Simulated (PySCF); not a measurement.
Isomers of C2H10O2Si2, mass 122.022 u with the commonest isotopes. Method: CAM-B3LYP/def2-SVPD in PySCF (dipole) on a GFN2-xTB geometry, gas phase. One conformer each, none proved a minimum here; rigid rotors.

Question: Order these by dipole moment, smallest first.
A. `[CH3:1][SiH2:2][O:3][CH2:4][O:5][SiH3:6]` with C1–Si2–O3–C4 62°, Si2–O3–C4–O5 -68°, O3–C4–O5–Si6 -63°
B. `[CH3:1][O:2][CH2:3][Si@H:4]([OH:5])[SiH3:6]` with C1–O2–C3–Si4 179°, O2–C3–Si4–O5 53°, C3–Si4–O5–H -34°
C. `[SiH3:1][CH2:2][O:3][CH2:4][O:5][SiH3:6]` with Si1–C2–O3–C4 175°, C2–O3–C4–O5 -67°, O3–C4–O5–Si6 178°
D. `[CH3:1][O:2][SiH2:3][SiH2:4][O:5][CH3:6]` with C1–O2–Si3–Si4 -56°, O2–Si3–Si4–O5 -174°, Si3–Si4–O5–C6 -178°

Answer: A (0.44 D), C (1.61 D), D (1.78 D), B (2.49 D).

Question: Order these by rotational constant C, smallest first.
A. `[CH3:1][O:2][CH2:3][Si@H:4]([OH:5])[SiH3:6]` with C1–O2–C3–Si4 179°, O2–C3–Si4–O5 53°, C3–Si4–O5–H -34°
B. `[SiH3:1][CH2:2][O:3][CH2:4][O:5][SiH3:6]` with Si1–C2–O3–C4 175°, C2–O3–C4–O5 -67°, O3–C4–O5–Si6 178°
C. `[CH3:1][SiH2:2][O:3][CH2:4][O:5][SiH3:6]` with C1–Si2–O3–C4 62°, Si2–O3–C4–O5 -68°, O3–C4–O5–Si6 -63°
D. `[CH3:1][O:2][SiH2:3][SiH2:4][O:5][CH3:6]` with C1–O2–Si3–Si4 -56°, O2–Si3–Si4–O5 -174°, Si3–Si4–O5–C6 -178°

Answer: B (724.7 MHz), D (877.2 MHz), A (1083 MHz), C (1154 MHz).

Question: Order these by rotational constant A, largest first.
A. `[CH3:1][O:2][SiH2:3][SiH2:4][O:5][CH3:6]` with C1–O2–Si3–Si4 -56°, O2–Si3–Si4–O5 -174°, Si3–Si4–O5–C6 -178°
B. `[CH3:1][O:2][Si@H:3]([CH3:4])[O:5][SiH3:6]` with C1–O2–Si3–C4 167°, O2–Si3–O5–Si6 65°
C. `[CH3:1][O:2][CH2:3][Si@H:4]([OH:5])[SiH3:6]` with C1–O2–C3–Si4 179°, O2–C3–Si4–O5 53°, C3–Si4–O5–H -34°
D. `[SiH3:1][CH2:2][O:3][CH2:4][O:5][SiH3:6]` with Si1–C2–O3–C4 175°, C2–O3–C4–O5 -67°, O3–C4–O5–Si6 178°
E. `[CH3:1][SiH2:2][O:3][CH2:4][O:5][SiH3:6]` with C1–Si2–O3–C4 62°, Si2–O3–C4–O5 -68°, O3–C4–O5–Si6 -63°

Answer: D (8356 MHz), A (6479 MHz), E (3632 MHz), C (2970 MHz), B (2798 MHz).

```
            SMILES  point group  Ia (u·Å²)  Ib (u·Å²)  Ic (u·Å²)      κ  μa (D)  μb (D)  μc (D)
  [SiH3]COCO[SiH3]           C1      60.48     670.28     697.40  -0.99    0.98    0.10    1.27
  C[SiH2]OCO[SiH3]           C1     139.14     354.64     438.11  -0.78    0.07    0.40    0.18
  CO[SiH2][SiH2]OC           C1      78.00     522.55     576.11  -0.97    0.97    1.34    0.66
COC[Si@H](O)[SiH3]           C1     170.16     380.14     466.84  -0.74    2.27    0.81    0.65
CO[Si@H](C)O[SiH3]           C1     180.60     317.72     444.58  -0.45    0.20    0.43    0.24
```

Time and hardware: 5 timed runs behind this (TDDFT CAM-B3LYP/def2-SVPD; inputs of 16 atoms) took 54 to 77 s of wall time each (median 73 s), on one thread of Arm Neoverse N1 or Arm Neoverse V1. The hosts were shared with other jobs, which can slow a run.
